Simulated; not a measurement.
Reaction (ligand exchange at the Si–C bond): `C#C[SiH](Cl)OC` + NH₃ → `CO[SiH](N)Cl` + `C#C`

Calculated with an electronic-structure code (gas phase, PBE0-D4/def2-TZVP geometries, no zero-point term in ΔE). CBS: MP2 limit from def2 TZ/QZ plus the TZ coupled-cluster correction, frozen cores. This one scheme is used for every species. DFT in def2-TZVPP. HSE06 is defined as in plane-wave codes. One conformer a species, not always the lowest.

`C#C[SiH](Cl)OC`:

Cartesian coordinates in Å:
```
C -1.151 0.107 -2.399
C -0.324 0.362 -1.560
Si 0.941 0.719 -0.302
Cl 0.447 2.521 0.545
O 0.992 -0.450 0.818
C -0.114 -0.896 1.578
H -1.882 -0.114 -3.144
H 2.286 0.820 -0.889
H -0.453 -0.117 2.267
H -0.947 -1.187 0.931
H 0.206 -1.764 2.156
```

NH₃:

```xyz
4

N    -0.251    0.110   -0.065
H     0.507    0.748   -0.276
H    -0.184   -0.115    0.920
H    -0.072   -0.744   -0.579
```

`CO[SiH](N)Cl`:

```xyz
11

C     0.039   -1.353   -1.355
O    -0.537   -0.370   -0.523
Si    0.310    0.571    0.505
N    -0.673    1.611    1.403
Cl    1.293   -0.668    1.824
H     0.456   -2.173   -0.763
H     0.834   -0.934   -1.982
H    -0.743   -1.748   -2.005
H     1.318    1.350   -0.247
H    -1.050    2.447    0.988
H    -1.247    1.268    2.156
```

`C#C`:

```xyz
4

C     0.543   -0.251   -0.030
C    -0.543    0.251    0.030
H     1.508   -0.696   -0.083
H    -1.508    0.696    0.083
```

```csv
level,ΔE (kcal/mol),difference from CCSD(T)/CBS
revPBE-D4,-4.2,1.6
BLYP-D4,-4.9,0.9
PBE0-D4,-5.4,0.4
r2SCAN0-D4,-6.3,-0.5
HSE06-D4,-5.3,0.5
ωB97X-V,-6.6,-0.8
ωB97M-V,-6.8,-1.0
PBE,-4.8,1.0
CCSD(T)/def2-SVP,-5.2,0.6
SCS-MP2/def2-TZVPP,-5.2,0.6
CCSD(T)/CBS,-5.8,0
```

Largest T1 diagnostic among the species: 0.013.

From r2SCAN to r2SCAN0 (25 % exact exchange), in def2-TZVPP and without D4, ΔE moves by −0.8 kcal/mol. Leaving LDA and LC-ωPBE aside and taking each functional with its dispersion term where it has one, the values, not all of them listed here, spread over 3.0 kcal/mol, from CAM-B3LYP-D4 to revPBE-D4. LDA lies −2.2 kcal/mol from PBE without D4.

CCSD(T)/CBS has its own doubt, a few kJ/mol and more with outer-core shells, so smaller differences from it don't rank the levels.

Wall-clock times of runs on species here (4 to 11 atoms): LC-wPBE/def2-TZVPP single point, 0.75 s on 2 threads; CAM-B3LYP-D4/def2-TZVPP single point (4 runs), 0.4 to 16 s each on 2 to 4 threads, plus one NVIDIA H100 GPU for one of the runs; wB97X-V/def2-TZVPP single point (4 runs), 0.85 to 13 s each on 2 to 4 threads, plus one NVIDIA H100 GPU for one of the runs; PBE0-D4/def2-TZVP vibrational analysis (4 runs), 6 s to 2.8 min each on 2 to 4 threads. They ran on AMD EPYC 7R13 or Arm Neoverse V1 (where recorded). Some hosts and some GPUs were shared with other jobs. The program was a development build.
